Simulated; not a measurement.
```yaml
crystal:
  periodic: [false, false, false]
  atoms:
    - {symbol: C, position_ang: [-1.099326, 1.578658, 0.435170]}
    - {symbol: Sc, position_ang: [-0.318921, -0.383180, -0.167620]}
    - {symbol: C, position_ang: [1.855738, -0.676072, -0.082927]}
    - {symbol: O, position_ang: [-1.460188, -1.749951, -0.703660]}
    - {symbol: H, position_ang: [-1.643441, 2.087262, -0.372033]}
    - {symbol: H, position_ang: [-1.801364, 1.515469, 1.277382]}
    - {symbol: H, position_ang: [-0.287309, 2.250308, 0.745089]}
    - {symbol: H, position_ang: [2.260404, -1.286110, -0.899721]}
    - {symbol: H, position_ang: [2.157177, -1.175917, 0.848887]}
    - {symbol: H, position_ang: [2.384442, 0.286852, -0.101214]}
    - {symbol: H, position_ang: [-2.047232, -2.447308, -0.979354]}
basis:
  gaussian: {orbitals: ANO-RCC-VTZP}
hamiltonian: {xc: {name: HF}}
correlation: {method: mp2, frozen_orbitals: {C: 9}}
output: {forces: true}
```

```sh
$ dft run in.yaml --threads 4 --pin off --events-out ev --progress --plain --max-ram 10444MiB
```

How does the program answer? (Best estimate.)

The program gave: The input was rejected before any iteration.
```
Functional definition: HF
Error: "frozen_orbitals" has no count for Sc
```
